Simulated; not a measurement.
Pb2+, configuration [Hg]. Calculated with a radial shooting solver on a logarithmic mesh with Libxc functionals: scalar-relativistic Kohn-Sham, LDA (Slater exchange, Perdew-Wang correlation), spin-polarised, spherical densities, finite nucleus; Fermi nuclear charge, rms radius 5.5012 fm.

Normalised radial functions P(r) = r R(r), r in bohr:

```
   r/bohr * 5p, o 6p (the largest magnitude, 1.13, reaches the edge; | marks zero, & curves that meet)
 0.002067                             &
 0.003261                             &
 0.005145                             o*
 0.008117                             |o*
  0.01281                             |o  *
  0.02021                             | o   *
  0.03188                             | o     *
   0.0503                             | o   *
  0.07936                          * o|
   0.1252                  *       o  |
   0.1975                            *o
   0.3117                             |    o          *
   0.4918                            &|
   0.7759  *                  o       |
    1.224        *                    |o
    1.931                        *    |              o
    3.047                             *             o
    4.808                             *    o
    7.585                             &
```

5p: eigenvalue -102.88 eV, 3 radial nodes at r = 0.0694, 0.200, 0.486 bohr, <r> = 0.976 bohr, 90 % of the charge inside 1.41 bohr. 6p (empty): eigenvalue -17.492 eV, 4 radial nodes at r = 0.0692, 0.199, 0.472, 1.18 bohr, <r> = 2.74 bohr, 90 % of the charge inside 3.99 bohr.

Time and hardware: the calculation behind this took 0.38 s of wall time on one thread (processor not recorded).
